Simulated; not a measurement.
All-electron atom: the rutherfordium anion Rf- in [Rn] 5f14 6d3 7s2.

Calculated with a radial shooting solver on a logarithmic mesh with Libxc functionals: scalar-relativistic Kohn-Sham, LDA (Slater exchange, VWN5 correlation), spin-unpolarised, spherical densities, finite nucleus; Fermi nuclear charge, rms radius 5.95 fm (estimated from 0.836 A^(1/3) + 0.57 fm); hard spherical wall at 6 bohr.

Energy parts (hartree):
part                        energy
total                  -38442.5158
kinetic                 48060.8985
electron-nucleus      -100001.4228
Hartree                 14073.0303
exchange-correlation     -575.0218

Orbitals (lengths in bohr, moments of r in powers of bohr; <r^-3> diverges for s and p1/2):
orbital  occ.  eigenvalue (hartree)  <r^-3>
1s          2             -5788.812       -
2s          2             -1137.278       -
2p          6             -896.5444   81600
3s          2             -297.7179       -
3p          6             -232.6657   20790
3d         10             -186.6362    2028
4s          2             -80.80365       -
4p          6             -59.67014    5826
4d         10             -42.13909   529.6
4f         14             -24.86175   123.3
5s          2             -18.84910       -
5p          6             -11.95808    1567
5d         10              -5.82298   121.1
5f         14              -0.24412   16.34
6s          2              -2.44102       -
6p          6              -0.83920   237.5
6d          3               0.26706   5.276
6f          0               0.67249  0.3752
7s          2               0.10838       -
7p          0               0.33050   29.15
7d          0               0.70632   6.148

The highest occupied level is 6d at 7.267 eV. Summed over all electrons, <r^2> = 90.56 bohr^2, which gives a Langevin (diamagnetic) susceptibility term of -71.7 x 10^-6 cm^3/mol. The electron density at the nucleus is 1.941e+07 e/bohr^3 (large components only).

The calculation behind this needed 0.25 s of wall time on one thread (processor not recorded).
